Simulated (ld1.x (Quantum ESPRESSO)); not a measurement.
**Li: ultrasoft pseudisation with PBE, scalar-relativistic reference atom.**

| Property | Result |
| --- | --- |
| Element | lithium |
| Generator | ld1.x (Quantum ESPRESSO) 7.5 |
| Type | ultrasoft |
| Functional | PBE |
| Relativity | scalar-relativistic |
| Frozen core | [He] |
| Valence charge | 1 |
| Reference configuration | 2s1 2p0 |
| Partial waves | 2s (bound): rcut 2.05, rcutus 2.80 bohr; 2s channel at 0.7 Ry: rcut 2.05, rcutus 2.80 bohr; 2p (bound, empty): rcut 3.50, rcutus 4.85 bohr; 2p channel at 4.45 Ry: rcut 3.50, rcutus 4.85 bohr |
| Local potential | all-electron potential smoothed inside 3.30 bohr (lloc = -1) |
| Core correction | none |
| Augmentation charge | built from norm-conserving waves at rcut, not smoothed further |

All-electron outer shells of the reference configuration (PBE, scalar-relativistic, ld1.x):

```csv
shell,level (eV),outermost node (bohr),outermost maximum (bohr)
1s,-51.85,–,0.36
2s,-2.87,0.83,3.12
2p,-1.09,–,3.81
```

(1) Does the generator finish with these settings?

## Answers

(1) No. ld1.x (Quantum ESPRESSO) 7.5 stopped with "run_pseudo: Errors in PS-KS equation": the pseudo-atom solver did not find the valence states with the expected number of nodes, which is the usual sign of a ghost state. Before that it printed "Warning: n=1, l=0 expected 0 nodes, found 1".

Run time: the run behind this lasted 0.23 s of wall time on one thread (processor not recorded).
